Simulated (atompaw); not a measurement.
**Logarithmic derivatives: technetium, PAW (atompaw)**

Tc, PAW, made with atompaw 4.2.0.5 (PBE, scalar-relativistic). Core [Kr], reference 4d5 5s2 5p0. Waves: 5s (bound): rc 3.00 bohr; 5s channel at 1.95 Ry: rc 3.00 bohr; 5p (bound, empty): rc 3.00 bohr; 5p channel at 4 Ry: rc 3.00 bohr; 4d (bound): rc 3.00 bohr; 4d channel at 3.8 Ry: rc 3.00 bohr. Local part: bessel scheme, radius 2.25 bohr. Core correction: smooth core density matched at 1.90 bohr. Augmentation charge: sinc compensation charge, radius 2.25 bohr; PAW radius 3.00 bohr; waves and projectors: custom polynom vanderbiltortho.

The phase is arctan(r·u′/u) with u = r·R(r), unwrapped; energies in Ry, scanned from -2 to 5 Ry. A pole is an energy at which the radial function vanishes at the test radius. The pseudo phase is shifted by a multiple of π to meet the all-electron one at the reference energy, and phase errors are pseudo minus all-electron; the curves can meet again beyond the range given. Levels narrower than the energy grid can be missing from the lists of poles.

```json
{"channel": "s", "radius (bohr)": "3.02", "reference energy (Ry)": "-0.37", "poles, all-electron": "1.10", "poles, pseudo": "1.10, 2.58", "unbroken range about the reference energy with phases within 0.05 rad": "below 2.6", "phase error 1 Ry above the reference energy (rad)": "-0.000"}
{"channel": "p", "radius (bohr)": "3.02", "reference energy (Ry)": "-0.10", "poles, all-electron": "2.08", "poles, pseudo": "2.04", "unbroken range about the reference energy with phases within 0.05 rad": "below 4.6", "phase error 1 Ry above the reference energy (rad)": "-0.006"}
{"channel": "d", "radius (bohr)": "3.02", "reference energy (Ry)": "-0.49", "poles, all-electron": "-0.29, 3.94", "poles, pseudo": "-0.28, 3.95", "unbroken range about the reference energy with phases within 0.05 rad": "-0.6 to 0.2", "phase error 1 Ry above the reference energy (rad)": "+0.073"}
```

Phases in the d channel:

```tsv
E (Ry)	all-electron	pseudo
-2.00	1.327	1.343
-1.76	1.307	1.325
-1.52	1.280	1.302
-1.28	1.239	1.265
-1.04	1.165	1.198
-0.80	0.962	1.011
-0.56	-0.550	-0.528
-0.32	-1.543	-1.529
-0.08	-1.711	-1.681
0.16	-1.798	-1.753
0.40	-1.872	-1.810
0.64	-1.958	-1.868
0.88	-2.077	-1.940
1.12	-2.275	-2.046
1.36	-2.650	-2.228
1.60	-3.299	-2.597
1.84	-3.894	-3.306
2.08	-4.215	-3.958
2.32	-4.384	-4.278
2.56	-4.485	-4.437
2.80	-4.552	-4.530
3.04	-4.601	-4.590
3.28	-4.638	-4.634
3.52	-4.668	-4.667
3.76	-4.694	-4.694
4.00	-4.718	-4.717
4.24	-4.739	-4.737
4.48	-4.760	-4.755
4.72	-4.781	-4.772
4.96	-4.803	-4.788
```

Time and hardware: the atompaw run behind this took 3 s (wall time) on one thread (processor not recorded).
